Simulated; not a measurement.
Consider the formal hydrolysis of the Si–N bond: `CN[SiH](N)N` + H₂O → `N[SiH](N)O` + CH₃NH₂.

Gas-phase electronic energies from the program, PBE0-D4/def2-TZVP geometries. CBS: MP2 limit from def2 TZ/QZ plus the TZ coupled-cluster correction, frozen cores. This one scheme is used for every species. DFT in def2-TZVPP. B3LYP here is the variant with VWN-RPA as its local correlation; programs differ in this. Each species was taken in one conformer, which may not be the lowest.

Problem. Is it downhill or uphill in electronic energy at CCSD(T)/CBS, and by how much? (An estimate is asked.)

Solution. The calculation gave: Downhill: ΔE = -10.9 kcal/mol.

Problem. What do these levels give: r2SCAN-D4, PBE0-D4, B3LYP-D4, B2PLYP, r2SCAN, PBE0, HF/def2-TZVPP, MP2/def2-TZVPP, SCS-MP2/def2-TZVPP, HF/def2-QZVPP, SCS-MP2/def2-QZVPP, HF/CBS(def2)? (Best estimate.)

Solution. Computed: r2SCAN-D4 -12.0, PBE0-D4 -10.6, B3LYP-D4 -11.3, B2PLYP -12.6, r2SCAN -12.4, PBE0 -11.8, HF/def2-TZVPP -14.9, MP2/def2-TZVPP -10.9, SCS-MP2/def2-TZVPP -11.8, HF/def2-QZVPP -15.0, SCS-MP2/def2-QZVPP -11.5, HF/CBS(def2) -15.0 kcal/mol.

Largest T1 diagnostic among the species: 0.010.

In def2-TZVPP, CCSD(T) changes the Hartree–Fock value by +3.6 kcal/mol (the triples alone add +0.5 kcal/mol) and MP2 changes it by +4.0 kcal/mol. The D4 term adds +2.0 kcal/mol with B3LYP and +1.2 kcal/mol with PBE0; it sums over pairs of atoms, weighted by their polarisabilities, and B3LYP, whose exchange is more repulsive, gets the larger term.

Wall-clock times of runs on species here (3 to 14 atoms): CCSD(T)/def2-QZVPP single point, 1.4 s on 2 threads; B3LYP-D4/def2-TZVPP single point (4 runs), 0.25 to 6 s each on 2 to 4 threads; PBE0-D4/def2-TZVP vibrational analysis (3 runs), 0.8 s to 2.7 min each on 2 threads; CCSD(T)/def2-TZVPP single point (4 runs), 0.3 s to 4.9 min each on 2 to 4 threads. The processor was Arm Neoverse V1 (where recorded). Some hosts were shared, and the program was a development build.
